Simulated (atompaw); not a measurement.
Building the PAW (atompaw) potential for In (PBEsol, scalar-relativistic).

atompaw 4.2.0.5 input, output lines left out:

```
In 49
GGA-PBESOL scalarrelativistic loggrid 1500 logderivrange -4 5 226
5 5 4 0 0 0
5 0 1
5 1 0
0 0 0
c
c
c
c
v
c
c
c
v
c
c
1
2.50 1.90 2.25 1.65
y
0.65
n
y
2.05
n
custom rrkj vanderbiltortho sinc
2 -0.5 troulliermartins
2.50
2.50
2.50
2.50
```

All-electron outer shells of the reference configuration (PBEsol, scalar-relativistic, ld1.x):

| shell | level (eV) | outermost node (bohr) | outermost maximum (bohr) |
| --- | --- | --- | --- |
| 5s | -23.68 | 1.02 | 2.03 |
| 5p | -16.14 | 1.13 | 2.45 |

What the tests gave:

| Item | Value |
| --- | --- |
| Cutoffs needed | 6 Ry and 6 Ry (the cutoffs (Ry, on a coarse ladder) from which the occupation-weighted sum of valence levels, in a spherical-Bessel basis at the reference potential, stays within 10 and 1 mRy of its value at 400 Ry) |
| Ghost test | ghost state, extra bound levels that the all-electron valence spectrum of the same l lacks: s at -40.0 eV; a true bound ghost makes a file unfit for plane-wave use (spherical-Bessel basis up to 400 Ry, 20 bohr box) |
| Lowest eigenvalue of the overlap operator | 0.25 (p channel) |
| Overlap eigenvalues printed by atompaw (projector basis) | 0.036, 0.0547, 88.1, 98.7 |
| Share of each valence orbital outside the PAW sphere | 5s 37 %, 5p 60 % |

Generation and tests took about 1.8 s on one core of a shared server CPU.
